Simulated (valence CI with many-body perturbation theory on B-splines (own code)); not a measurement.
# Cn CVII: what each term of the Hamiltonian does

Calculated by relativistic CI+MBPT: four valence electrons over a frozen Dirac-Fock core [He], radial functions for each j: 11 s, 11 p, 9 d, 7 f, 5 g, 2 h, 1 i, with the one-electron correlation potential Σ1, the two-electron term Σ2, the three-electron term Σ3, Breit, model QED; selected CI, second order for the rest (own B-spline code, finite nucleus).

The last digits are not significant, and no measured levels were compared; by estimate large intervals hold to a few tenths of a per cent, small ones and those within an open d or f shell to about a per cent. Among the levels kept, up to 270 cm⁻¹ of a level comes from second order outside the variational space, and about a tenth of that is noise between levels of different J, which matters for small intervals. The start configuration was taken from a lighter ion of the sequence.

Each rung adds one term. CI alone is the Dirac-Coulomb CI over the frozen core; QED comes last and gives the full result, which names the levels. Energies are above (2s^2 2p1/2^2) J=0 on the same rung, in eV.

Levels are named by their leading jj configuration (3d3/2^4 stands for four electrons in 3d with j = 3/2), which in mixed levels can hold well under half, so a name can repeat and another be missing. Letters in brackets count levels of one name in rising energy.

```
                     Level  CI alone
    (2s^2 2p1/2 2p3/2) J=1     11377
    (2s^2 2p1/2 2p3/2) J=2     11415
    (2s 2p1/2^2 2p3/2) J=2     11923
    (2s 2p1/2^2 2p3/2) J=1     12072
        (2s^2 2p3/2^2) J=2     22889
        (2s^2 2p3/2^2) J=0     22976
(2s 2p1/2 2p3/2^2) J=2 [a]     23270
    (2s 2p1/2 2p3/2^2) J=3     23360
    (2s 2p1/2 2p3/2^2) J=0     23434
(2s 2p1/2 2p3/2^2) J=2 [b]     23519
(2s 2p1/2 2p3/2^2) J=1 [a]     23498
(2s 2p1/2 2p3/2^2) J=1 [b]     23503
     (2p1/2^2 2p3/2^2) J=2     24065
     (2p1/2^2 2p3/2^2) J=0     24153
       (2s^2 2p1/2 3s) J=0     30692
       (2s^2 2p1/2 3s) J=1     30701
```

Question: What do these energies become with core correlation, Breit and QED?

Answer: (2s^2 2p1/2 2p3/2) J=1 11221 (-155.8); (2s^2 2p1/2 2p3/2) J=2 11230 (-185.5); (2s 2p1/2^2 2p3/2) J=2 11764 (-159.2); (2s 2p1/2^2 2p3/2) J=1 11930 (-141.6); (2s^2 2p3/2^2) J=2 22584 (-304.2); (2s^2 2p3/2^2) J=0 22705 (-270.2); (2s 2p1/2 2p3/2^2) J=2 [a] 22971 (-299.1); (2s 2p1/2 2p3/2^2) J=3 23006 (-353.8); (2s 2p1/2 2p3/2^2) J=0 23167 (-266.2); (2s 2p1/2 2p3/2^2) J=2 [b] 23199 (-319.5); (2s 2p1/2 2p3/2^2) J=1 [a] 23203 (-294.9); (2s 2p1/2 2p3/2^2) J=1 [b] 23207 (-296.1); (2p1/2^2 2p3/2^2) J=2 23777 (-288.5); (2p1/2^2 2p3/2^2) J=0 23899 (-254.4); (2s^2 2p1/2 3s) J=0 30519 (-173.2); (2s^2 2p1/2 3s) J=1 30520 (-181.5).

Question: How does the ionisation energy move along the ladder, and which term matters most?

Answer: CI alone 52705, + Σ1 52706, + Σ2 52707, + Σ3 52706, + Breit 52496, + QED 52471 eV. The largest step is Breit, -210 eV.

Time and hardware: the calculation behind this needed 3 min on one thread of Arm Neoverse V1. The host was shared, so the time is rough.
